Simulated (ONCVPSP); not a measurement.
Plane-wave convergence, ONCV potential for Zr (Z = 40)

| Property | Result |
| --- | --- |
| Element | zirconium |
| Generator | ONCVPSP 4.0.1 |
| Type | optimised norm-conserving Vanderbilt (ONCV) |
| Functional | PBE |
| Relativity | scalar-relativistic |
| Frozen core | [Ar] 3d10 |
| Valence charge | 12 |
| Reference configuration | 4s2 4p6 4d2.5 5s1.5 |
| Partial waves | 4s+5s: rc 2.20 bohr, ncon 4, nbas 9, qcut 6.4 1/bohr, 2 projectors; 4p: rc 2.10 bohr, ncon 4, nbas 7, qcut 8.2 1/bohr, 1 projector; 4d: rc 2.30 bohr, ncon 4, nbas 9, qcut 6.1 1/bohr, 2 projectors, debl 0.9 Ha |
| Local potential | polynomial inside 1.85 bohr (lpopt 5, dvloc0 0 Ha) |
| Core correction | Teter function, parameters optimised by the program |

**Question.** For each optimised wave give the share of its norm inside rc, the residual kinetic energy above qcut (Ha) and the cutoffs (Ha) for errors of 10, 1, 0.1 and 0.01 mHa per electron.

**Answer.**

```json
{"wave": "4s", "norm inside rc": "0.976", "residual KE": "5.2e-08", "10 mHa": "6.7", "1 mHa": "11.4", "0.1 mHa": "14.4", "0.01 mHa": "16.6"}
{"wave": "5s", "norm inside rc": "0.088", "residual KE": "1.4e-07", "10 mHa": "3.1", "1 mHa": "10.3", "0.1 mHa": "14.0", "0.01 mHa": "16.6"}
{"wave": "4p", "norm inside rc": "0.914", "residual KE": "1.9e-08", "10 mHa": "7.3", "1 mHa": "10.1", "0.1 mHa": "20.1", "0.01 mHa": "24.8"}
{"wave": "4d", "norm inside rc": "0.565", "residual KE": "1.7e-06", "10 mHa": "9.5", "1 mHa": "12.7", "0.1 mHa": "15.1", "0.01 mHa": "17.0"}
{"wave": "d projector 2", "norm inside rc": "0.235", "residual KE": "7.6e-06", "10 mHa": "10.6", "1 mHa": "13.7", "0.1 mHa": "16.1", "0.01 mHa": "18.9"}
```

The occupied waves need 13 Ha and 20 Ha for 1 and 0.1 mHa.

The ONCVPSP run behind this took 4.6 s on one thread (processor not recorded).
